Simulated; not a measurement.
An input meant for [In(OH)4]- (InO4H4⁻) (charge -1, singlet; atoms displaced at random, 0.08 Å in each coordinate).

```yaml
crystal:
  periodic: [false, false, false]
  atoms:
    - {symbol: In, position_ang: [-0.037315, -0.049755, 0.046711]}
    - {symbol: O, position_ang: [0.074115, 0.084991, 1.436230]}
    - {symbol: H, position_ang: [-0.377485, 0.565599, 1.338057]}
    - {symbol: O, position_ang: [1.135268, -0.072159, -0.258904]}
    - {symbol: H, position_ang: [1.660538, 0.003017, 0.145082]}
    - {symbol: O, position_ang: [-0.836254, 1.148718, -0.302232]}
    - {symbol: H, position_ang: [-1.199648, 1.026811, -0.800293]}
    - {symbol: O, position_ang: [-0.624310, -1.066090, -0.464722]}
    - {symbol: H, position_ang: [-0.190479, -1.573658, -0.854829]}
basis:
  gaussian: {orbitals: def2-TZVP, fitting: {mean_field: def2-universal-jkfit}}
total_charge: -1
hamiltonian: {xc: {name: BLYP}}
scf: {lower_state_search: full}
output: {forces: true}
```

```sh
$ dft run in.yaml --threads 4 --pin off --events-out ev --progress --plain --max-ram 3916MiB
```

It prints (some lines left out):

```
Functional definition: BLYP
598 factors; integrals over basis functions are off by at most 8.7e-1 eV
mean field evaluation 1: about -13300.7057 eV, gradient 1.6e2 eV
mean field evaluation 2: about -13300.6943 eV, gradient 1.6e2 eV
mean field evaluation 4: about -13322.6592 eV, gradient 8.7e1 eV
mean field evaluation 8: about -13336.0342 eV, gradient 1.9e0 eV
mean field evaluation 16: about -13336.0452 eV, gradient 2.0e-3 eV
mean field evaluation 32: about -13335.2863 eV, gradient 3.9e0 eV
mean field evaluation 64: about -13278.4714 eV, gradient 1.7e2 eV
mean field -13336.04521882 eV, -490.0906222957 hartree, gradient 6.4e-5 eV, S^2 0.000000; 8 other end points of the search recorded, 0 dependent functions left out
reference -13336.04550214 eV, -490.0906327074 hartree; 29, 29 occupied and 169, 169 virtual orbitals, 598 factors
Total energy: -13336.04550214 eV, -490.0906327074 hartree
Atom 0 at    -0.037315    -0.049755     0.046711 Å, force   -64.436196    40.742620    19.838330 eV/Å
Atom 1 at     0.074115     0.084991     1.436230 Å, force    34.320480   -24.614616    69.726986 eV/Å
Atom 2 at    -0.377485     0.565599     1.338057 Å, force   -31.925464    35.606152     1.798863 eV/Å
Atom 3 at     1.135268    -0.072159    -0.258904 Å, force    96.930141    -8.266601   -62.689400 eV/Å
Atom 4 at     1.660538     0.003017     0.145082 Å, force    40.226816     5.065219    27.896761 eV/Å
Atom 5 at    -0.836254     1.148718    -0.302232 Å, force    11.097026    47.772907    38.943219 eV/Å
Atom 6 at    -1.199648     1.026811    -0.800293 Å, force   -38.169133    -9.843200   -50.674831 eV/Å
Atom 7 at    -0.624310    -1.066090    -0.464722 Å, force   -57.208400   -70.872752   -33.606602 eV/Å
Atom 8 at    -0.190479    -1.573658    -0.854829 Å, force     9.164731   -15.589730   -11.233325 eV/Å
Dipole moment:     0.001656    -0.084014    -0.300354 e Å
```

In this input the geometry is squeezed to about two thirds of its size. The calculation finished and met its thresholds. The result belongs to that input, not to the species as meant.

In the def2 sets In takes a core potential; there is no spin–orbit coupling. The highest occupied level of an anion often lies above zero with these methods, and sets without diffuse functions describe the outer electron poorly.

Timing: the run behind this (9 atoms in its input) needed 6.5 s of wall time on 4 threads of Arm Neoverse V1. The host was shared, and the program was a development build.
